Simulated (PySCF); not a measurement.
Species: C3H5NS2Si.
Z-matrix (Å and degrees, PBE0-D3(BJ)/def2-SVP geometry), rows numbered from 1:
```
Si
S   1  2.1549
C   2  1.7733  1   97.28
C   3  1.4294  2  124.86  1   -89.68
N   4  1.3094  3  116.54  2  -177.81
S   5  1.6577  4  109.44  3     0.23
C   3  1.3766  2  125.29  1    93.09
H   1  1.4928  2  110.58  3   -62.42
H   1  1.4922  2  110.59  3    58.62
H   1  1.4912  2  105.62  3   178.19
H   4  1.0942  3  123.89  2     2.15
H   7  1.0900  3  127.58  2    -2.13
```

Linear response at CAM-B3LYP/def2-SVPD (PySCF, frozen core in the response, non-relativistic).

Static isotropic polarisability: 105.99 au (15.71 Å³), principal values 84.9, 95.5, 137.5 au.

(1) What is the polarisability at 1064 nm and at the sodium D line?

(2) What is the isotropic C6 coefficient between two such molecules, C6 = (3/π)∫α(iω)² dω?

(3) Which effective excitation energy ω̄ makes London's formula C6 = (3/4)α²ω̄ exact here?

(4) What n − 1 at the D line would an ideal gas of it have at 273.15 K and 1 atm (2.6868 × 10¹⁹ cm⁻³), by n − 1 = 2π·N·α′?

(5) How anisotropic is the static polarisability, by Δα² = ½[(α1 − α2)² + (α2 − α3)² + (α3 − α1)²]?

(6) The lowest 6 singlets have (eV, f): 5.29, 0.007; 5.46, 0.154; 5.89, 0.007; 6.08, 0.002; 6.14, 0.001; 6.19, 0.027. What share of the static polarisability do they carry in the sum over states α = Σ f/ω²?

(7) How many electrons N does the Slater–Kirkwood formula C6 = (3/4)·√N·α^(3/2) need to give this C6?

(8) What molar refraction at the D line follows from R = (4π/3)·N_A·α′, with α′ the polarisability volume?

(9) What three-body coefficient follows from the one-pole estimate C9 = (3/4)·α·C6?

## Answers

(1) 107.23 au at 1064 nm (+1.2 %), 110.25 au at 589.3 nm (+4.0 %). The rise at 589.3 nm is 3.42 times that at 1064 nm; a pure ω² law gives 3.26. The lowest singlet lies at 235 nm, shorter than both wavelengths.

(2) 3952 au (Eh·bohr⁶) by a ten-point quadrature over imaginary frequencies, which is 2360 eV·Å⁶ or 228 J·nm⁶/mol.

(3) ω̄ = 4·C6/(3α²) = 0.469 Eh = 12.8 eV. A one-pole form α(ω) = α/(1 − ω²/ω̄²) fitted to the 1064 nm value gives 10.8 eV.

(4) 27.58 × 10⁻⁴, a formal value whether or not that pressure can be reached.

(5) Δα = 48.2 au, or 0.45 of the isotropic value.

(6) 4.76 au, 4.5 % of α; the largest term, 3.82 au, is that of the state at 5.46 eV. Their oscillator strengths add up to 0.20. Higher states carry the rest.

(7) N = (4·C6/3)²/α³ = 23.3; the species has 76 electrons in all.

(8) α′ = 16.34 Å³ gives R = 41.21 cm³/mol, for isolated, non-vibrating species.

(9) 314000 au. This is an estimate from the two numbers above, not a computed integral.

One conformer stands for the species.

The TDDFT CAM-B3LYP/def2-SVPD run behind this (12 atoms in its input) needed 73 s (wall time) on one thread (processor not recorded).
